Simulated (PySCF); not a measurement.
Dipole moment and polarisability of `[SiH3]N([SiH3])[SiH3]`

Compound: H9NSi3.
Structure used (GFN2-xTB, normal-mode sample at 300 K), in Å, numbered top down from 1:
```xyz
13
H9NSi3 angstrom
Si    -0.3713    1.7499    0.0517
N      0.0138    0.0014    0.0752
Si     1.6368   -0.6378    0.3722
Si    -1.2959   -1.1168   -0.3660
H      0.7239    2.5677    0.5776
H     -0.3265    2.1439   -1.3457
H     -1.6778    1.7937    0.8248
H      1.6802   -1.6612    1.4827
H      2.0734   -1.3522   -1.0276
H      2.3797    0.6724    0.8474
H     -2.5843   -0.5683    0.0780
H     -1.1183   -2.4101    0.2116
H     -1.1249   -1.2076   -1.8876
```

Level: PBE0/def2-SVPD (PySCF), static field, nuclei fixed, core orbitals frozen in the response. The polarisability tensor in these axes (au):

```
x   95.21 -0.48  2.58
y   -0.48 96.95  2.33
z    2.58  2.33 81.88
```

Question: Give the principal values, the mean and the anisotropy Δα = √{½[(α1 − α2)² + (α2 − α3)² + (α1 − α3)²]}.

Answer: Principal values 81.04, 95.69 and 97.31 au; mean 91.34 au = 13.54 Å³ = 15.06 × 10⁻⁴⁰ C²·m²/J; Δα = 15.52 au (17 % of the mean).

Question: What is the dipole moment, and where does it point?

Answer: (-0.33, 0.14, 0.43) D, 0.56 D in size, pointing from the negative to the positive side. Measured along this direction, the outermost atoms are H9 at the negative end and H7 at the positive end.

Question: What would n − 1 = 2πNα be for an ideal gas of these molecules at 400 K and 1 atm, electronic part alone?

Answer: N = p/kT = 1.8347 × 10¹⁹ cm⁻³, so n − 1 = 2π × N × 13.54 × 10⁻²⁴ cm³ = 1560 × 10⁻⁶ at long wavelengths.

Question: Rayleigh depolarisation ratio (linearly polarised light, static tensor)?

Answer: ρ = 3Δα²/(45ᾱ² + 4Δα²) = 723.0/(375470 + 964.1) = 0.00192.

Question: Sum over states: ᾱ = Σ f/ω², ω in Eh. What share falls to these 5 lowest TDDFT singlets (eV, f)? 5.32, 0.0001; 6.16, 0.0179; 6.51, 0.0298; 6.63, 0.0242; 6.91, 0.0043.

Answer: They add up to 1.35 au, 1.5 % of the 91.34 au; the largest single term is 0.52 au, from the state at 6.51 eV. Terms in order: 0.00, 0.35, 0.52, 0.41, 0.07 au. Higher excitations give the rest. The strengths listed sum to 0.076.

The geometry is no minimum: it is one classical normal-mode sample at 300 K about the GFN2-xTB minimum, 0.60 eV above it at that level.

The TDDFT PBE0/def2-SVPD run behind this (13 atoms in its input) needed 12 s of wall time on one thread (processor not recorded).
